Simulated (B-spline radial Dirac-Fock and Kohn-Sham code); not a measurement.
**Conversion-electron coefficients: Rg, 1000 keV**

Z = 111 (roentgenium), transition energy 1000 keV. The computed values come from an atomic code on a B-spline grid: a Dirac-Hartree-Slater potential of the neutral atom with a Latter tail (no hole, which puts coefficients of high multipoles low close above an edge), finite nucleus with surface currents. Subshells that would emit electrons below 1 keV are left out.

```
subshell  electron energy (keV)        E1        E2        E3        E5        M4
       K                 812.63   0.00611    0.0221    0.0480     0.141     0.557
      L1                 962.00   0.00102   0.00525    0.0157    0.0813     0.225
      L2                 962.91  0.000252   0.00444    0.0206     0.163    0.0840
      L3                 973.30  5.39e-05  0.000334  0.000994   0.00905    0.0305
      M1                 989.82  0.000245   0.00134   0.00422    0.0241    0.0624
      M2                 990.28  6.79e-05   0.00126   0.00598    0.0499    0.0253
      M3                 992.79  1.60e-05  0.000104  0.000314   0.00303    0.0104
      M4                 993.54  2.41e-07  1.87e-06  6.67e-06  0.000455  0.000283
      M5                 993.98  3.11e-07  7.21e-07  2.76e-06  5.77e-05  4.78e-05
   total                          0.00790    0.0359     0.100     0.504      1.04
```

Q: For a pure E1 transition, what fraction of decays emits a photon?

A: 1/(1 + α) = 0.992 with the total α = 0.00790; the total includes the outer subshells that are not listed.
